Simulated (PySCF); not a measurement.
From one molecule to another.

First species: C7H8FN.
Geometry (GFN2-xTB, Å), atoms numbered from 1 in this order:
```
atom  x, y, z in Å
C1     3.659    0.838    0.483
C2     2.507    0.515    0.370
C3     1.170    0.118    0.262
C4     0.091    0.882    0.026
F5     0.054    2.208   -0.142
N6    -1.087    0.185   -0.119
C7    -2.368    0.775    0.164
C8    -0.833   -1.179    0.324
C9     0.700   -1.321    0.338
H10    4.662    1.130    0.575
H11   -2.604    0.754    1.237
H12   -3.138    0.221   -0.373
H13   -2.371    1.808   -0.178
H14   -1.255   -1.332    1.328
H15   -1.315   -1.882   -0.360
H16    1.063   -1.825    1.234
H17    1.056   -1.880   -0.530
```

Second species: C5H8F2O.
Numbering: `[CH2:1]=[CH:2][C@H:3]([CH2:4][F:5])[O:6][CH2:7][F:8]` (hydrogens: H9, H10 on C1; H11 on C2; H12 on C3; H13, H14 on C4; H15, H16 on C7)

Levels: CAM-B3LYP/def2-SVPD for HOMO energy, LUMO energy, HOMO–LUMO gap and static isotropic polarisability; TDDFT CAM-B3LYP/def2-SVPD for lowest singlet excitation; TDA CAM-B3LYP/def2-SVPD for lowest triplet excitation (Tamm–Dancoff). Geometries: GFN2-xTB. Each structure is a single optimised conformer of the isolated species, non-relativistic unless stated; the electronic structure was computed with PySCF and density fitting.

The conformers computed, where there is a choice (atom-mapped SMILES and torsion angles):
- `[CH2:1]=[CH:2][C@H:3]([CH2:4][F:5])[O:6][CH2:7][F:8]`: C1–C2–C3–C4 -100°, C2–C3–C4–F5 66°, C2–C3–O6–C7 -155°, C3–O6–C7–F8 -75°

The conformers of `C#CC1=C(F)N(C)CC1` aren't listed.

Values for the first species:

```
HOMO energy                              : -6.74 eV
LUMO energy                              : 0.90 eV
HOMO–LUMO gap                            : 7.64 eV
Lowest singlet excitation                : 4.92 eV
Lowest triplet excitation (Tamm–Dancoff) : 3.22 eV
Static isotropic polarisability          : 94.8 au
```

(1) Estimate the same properties for the second species, and the change in each.

## Answers

(1) 
```
                                property     first    second  second less first
                             HOMO energy  -6.74 eV  -9.36 eV           -2.62 eV
                             LUMO energy   0.90 eV   0.95 eV           +0.05 eV
                           HOMO–LUMO gap   7.64 eV  10.31 eV           +2.67 eV
               lowest singlet excitation   4.92 eV   7.44 eV           +2.52 eV
lowest triplet excitation (Tamm–Dancoff)   3.22 eV   4.49 eV           +1.27 eV
         static isotropic polarisability   94.8 au   67.8 au           -27.0 au
```

On the first: No computed singlet falls in the visible range (750 to 380 nm, 1.65 to 3.26 eV); S1 lies 1.66 eV above its blue end. The vertical singlet–triplet gap S1 − T1 is 1.70 eV (TDDFT singlet less Tamm–Dancoff triplet; S1: HOMO→LUMO, weight 0.90; T1: HOMO→LUMO, weight 0.66).

On the second: The 8 singlets span 7.44 to 8.82 eV, and their oscillator strengths add up to 0.55. The principal polarisabilities are 59.3, 61.0 and 83.2 au; their mean is the isotropic value.

Timing: of two timed runs behind this (TDDFT CAM-B3LYP/def2-SVPD; inputs of 16 to 17 atoms), the shorter took 68 s of wall time and the longer 1.8 min, on one thread of Arm Neoverse N1 or Arm Neoverse V1. The hosts were shared with other jobs, which can slow a run.
